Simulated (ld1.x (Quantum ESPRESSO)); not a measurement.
## Building the PAW potential for Cs (Z = 55) (PBE, scalar-relativistic).

- Element: Cs (Z = 55)
- Generator: ld1.x (Quantum ESPRESSO) 7.5
- Type: PAW
- Functional: PBE
- Relativity: scalar-relativistic
- Frozen core: [Kr] 4d10
- Valence charge: 9
- Reference configuration: 5s2 5p6 5d0 6s1 6p0
- Partial waves: 5s (bound): rcut 2.25, rcutus 2.75 bohr; 6s (bound): rcut 2.25, rcutus 2.75 bohr; 5p (bound): rcut 3.35, rcutus 3.70 bohr; 6p (bound, empty): rcut 3.35, rcutus 3.70 bohr; 5d (bound, empty): rcut 3.35, rcutus 4.35 bohr; 5d channel at 0.55 Ry: rcut 3.35, rcutus 4.35 bohr
- Local potential: all-electron potential smoothed inside 3.25 bohr (lloc = -1)
- Core correction: Bessel-smoothed model core inside 1.25 bohr
- Augmentation charge: BESSEL, radius 2.20 bohr

All-electron outer shells of the reference configuration (PBE, scalar-relativistic, ld1.x):

| shell | level (eV) | outermost node (bohr) | outermost maximum (bohr) |
| --- | --- | --- | --- |
| 4p | -160.81 | 0.36 | 0.67 |
| 4d | -74.25 | 0.33 | 0.72 |
| 5s | -26.73 | 0.82 | 1.54 |
| 5p | -13.52 | 0.89 | 1.79 |
| 6s | -2.09 | 2.11 | 4.80 |
| 6p | -0.74 | 2.61 | 6.72 |
| 5d | -0.38 | 1.06 | 3.51 |

Calculated quality:

| Property | Result |
| --- | --- |
| Configuration tests | test run stopped at test 5 of 7 (negative rho) |
| Lowest eigenvalue of the overlap operator | -68.76 (p channel); it is negative, so in a basis up to 400 Ry S is not positive definite and the file is unfit for use |

The ghost test of this file was not conclusive. Its overlap operator is not positive definite in a basis up to 400 Ry (lowest eigenvalue s -0.04, p -68.76, d -0.95), so the file is unfit for use: the generalised eigenproblem breaks down once the basis is large enough, and its test numbers describe a broken file.

Generation and tests took about 3 s on one core of a shared server CPU.
